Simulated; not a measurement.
`B[N]([GeH3])CC` + H₂O → `[OH][GeH3]` + `BNCC` at 500 K and 1 bar (formal hydrolysis of a Ge–N bond).

Gas-phase electronic energies from the program, PBE0-D4/def2-TZVP geometries. CBS: MP2 limit from def2 TZ/QZ plus the TZ coupled-cluster correction, frozen cores. This one scheme is used for every species. For Ge outer-core shells are correlated without core-valence functions, which leaves a few kJ/mol of doubt a bond. Scalar relativity is left out up to krypton. Each species was taken in one conformer, which may not be the lowest.

```csv
species,CCSD(T)/CBS energy (Eh),H − E (kJ/mol),S (J/(mol·K))
`B[N]([GeH3])CC`,-2237.76001,365.0,444.2
H₂O,-76.37941,73.2,206.3
`[OH][GeH3]`,-2153.69723,124.0,309.0
`BNCC`,-160.44809,315.3,355.2
```

H − E and S are ideal-gas, rigid-rotor, harmonic terms from PBE0-D4/def2-TZVP, for one conformer and one mirror image of each species. 1 Eh = 2625.50 kJ/mol, R = 8.31446 J/(mol·K).

Problem. By hand: ΔE, ΔH, ΔS and ΔG.

Solution. ΔE = (-2153.69723) + (-160.44809) − (-2237.76001) − (-76.37941) = -0.00590 Eh = -15.5 kJ/mol. Δ(H − E) = 124.0 + 315.3 − 365.0 − 73.2 = 1.1, so ΔH = -14.4 kJ/mol. ΔS = 309.0 + 355.2 − 444.2 − 206.3 = 13.7 J/(mol·K). ΔG = -14.4 − 500 × (13.7)/1000 = -21.2 kJ/mol.

Problem. By hand: the equilibrium constant, and the temperature at which ΔG would vanish if ΔH and ΔS stayed fixed.

Solution. log₁₀ K = −ΔG/(RT ln 10) = 2.2. ΔH and −TΔS have one sign here, so there is no such temperature.

TΔS isn't small against ΔH here. A doubt of 5 kJ/mol in ΔE shifts log₁₀ K by 0.5 here. Other conformers and mirror images would add mixing entropy, several J/(mol·K) or more a flexible species. Modes under 60 cm⁻¹, often nearly free rotors, make the harmonic entropy too high. These are equilibria of isolated gas molecules and say nothing of rates. Largest T1 diagnostic: 0.012 (customary marks: 0.02 for closed shells, 0.045 for open ones).

Wall times of runs on species here (3 to 15 atoms): PBE0-D4/def2-TZVP relaxation (4 runs), 0.8 to 28 s each on 2 to 4 threads, plus one NVIDIA H100 GPU for one of the runs; PBE0-D4/def2-TZVP vibrational analysis (4 runs), 0.8 s to 2.9 min each on 2 to 4 threads, plus one NVIDIA H100 GPU for one of the runs. They ran on AMD EPYC 7R13 or Intel Xeon 6975P-C (where recorded). Some hosts and some GPUs were shared, so the times are rough. The program was a development build.
